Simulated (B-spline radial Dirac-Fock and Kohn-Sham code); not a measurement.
**The M4-N67N67 Auger spectrum of Th⁴⁺**

System: the Th⁴⁺ ion, [Xe] 4f14 5d10 6s2 6p6.

The computed values come from a B-spline atomic structure program: Dirac-Fock ΔSCF + Breit + QED. The two-hole levels come from diagonalising the Coulomb interaction among the jj configurations; intensities are independent-particle Coulomb rates. Kinetic energies are from the vacuum level. Correlation and solid-state effects are left out.

| kinetic energy (eV) | J | leading jj holes (weight) | leading LS term (weight) |
| --- | --- | --- | --- |
| 2704.2 | 0 | N6N6 (0.91) | ¹S0 (0.73) |
| 2715.8 | 2 | N6N6 (0.90) | ¹D2 (0.49) |
| 2720.8 | 4 | N6N6 (0.99) | ³H4 (0.64) |
| 2721.1 | 1 | N6N7 (1.00) | ³P1 (1.00) |
| 2722.6 | 6 | N6N7 (0.96) | ¹I6 (0.96) |
| 2724.3 | 2 | N6N7 (0.84) | ³P2 (0.57) |
| 2725.4 | 0 | N7N7 (0.91) | ³P0 (0.73) |
| 2728.9 | 3 | N6N7 (1.00) | ³F3 (1.00) |
| 2729.3 | 4 | N6N7 (0.99) | ³F4 (0.35) |
| 2731.0 | 5 | N6N7 (1.00) | ³H5 (1.00) |
| 2733.4 | 2 | N7N7 (0.93) | ¹D2 (0.51) |
| 2738.3 | 4 | N7N7 (1.00) | ³F4 (0.60) |
| 2739.7 | 6 | N7N7 (0.96) | ³H6 (0.96) |

The intensity is shared as follows: 2722.6 eV 50.8 %, 2720.8 eV 20.5 %, 2731.0 eV 11.1 %, 2729.3 eV 7.4 %, 2715.8 eV 4.2 %, 2728.9 eV 2.6 %, 2724.3 eV 1.2 %, 2704.2 eV 0.8 %, 2721.1 eV 0.5 %, 2739.7 eV 0.4 %, 2733.4 eV 0.3 %, 2738.3 eV 0.2 %, 2725.4 eV 0.0 %.

The strongest line, by its leading LS label ¹I6, lies at 2722.6 eV. The mean weight of the leading component is 0.95 in jj and 0.73 in LS coupling, so jj labels describe these levels better.
